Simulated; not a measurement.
Harmonic frequencies (cm⁻¹) at PBE0-D4/def2-TZVP from the program: 27, 108, 164, 219, 262, 296, 324, 385, 552, 610, 624, 646, 825, 909, 935, 970, 1040, 1229, 1254, 1411, 1440, 1490, 1499, 3023, 3041, 3057, 3105, 3120, 3958, 3972.

Each molecule was computed in one conformer, which needn't be the lowest.

Task: Which molecule is it?
A. `C[O][AlH][O]C`
B. `CC(O)[O][AlH2]`
C. `CO[CH2][AlH][OH]`
D. `C[CH2][Al]([OH])[OH]`

Result: D.

Wall-clock times of runs on species here: PBE0-D4/def2-TZVP vibrational analysis (4 runs), 2 to 3.6 min each. They ran on 4 threads of various AMD EPYC, Arm Neoverse and Intel Xeon processors. Shared hosts; development build.
